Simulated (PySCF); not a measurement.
AcO: energy against distance

Set-up: PySCF, spin-free X2C with a Gaussian nucleus, basis sets Ac ANO-RCC-VDZP, O ANO-RCC-VDZP. Energies in eV from Ac (6d1 7s2) + O in their ground configurations at the same level. State: doublet, about 0.2 electrons in the 5f shell (Mulliken).

All columns are r²SCAN0. A positive dipole means Ac(−)O(+).

```csv
R (Å),E (eV),μ (D),Mulliken charge on Ac (basis-dependent),HOMO (eV),LUMO (eV),Mayer bond order,⟨S²⟩
1.688,-4.700,-2.74,0.50,-3.97,-1.71,2.15,0.75
1.767,-5.705,-3.64,0.57,-4.11,-1.81,2.11,0.75
1.845,-6.255,-4.48,0.63,-4.25,-1.92,2.08,0.75
1.904,-6.446,-5.07,0.66,-4.35,-1.99,2.06,0.75
1.963,-6.493,-5.63,0.69,-4.44,-2.07,2.04,0.75
2.022,-6.426,-6.15,0.71,-4.54,-2.14,2.02,0.75
2.100,-6.205,-6.79,0.73,-4.65,-2.23,2.00,0.76
2.199,-5.779,-7.51,0.75,-4.77,-2.33,1.99,0.76
2.316,-5.135,-8.26,0.77,-4.90,-2.44,1.97,0.76
2.473,-4.177,-9.04,0.78,-5.00,-2.53,1.94,0.80
```

A fit through these points gives, at Re = 1.955 Å, μ = -5.56 D and dμ/dR = -9.20 D/Å; the reduced mass is 14.94 u.

Question: How strong is the fundamental in the double-harmonic approximation, I = 42.26·(dμ/dR)²/μred km/mol?

Answer: I = 42.26·(-9.20)²/14.94 = 239 km/mol at r²SCAN0.

These are scalar-relativistic numbers at best; spin–orbit coupling would shift them, the dissociation energy most. The state is the lowest single determinant that the PBE0 search found; with open d or f shells the true ground state can be another one.
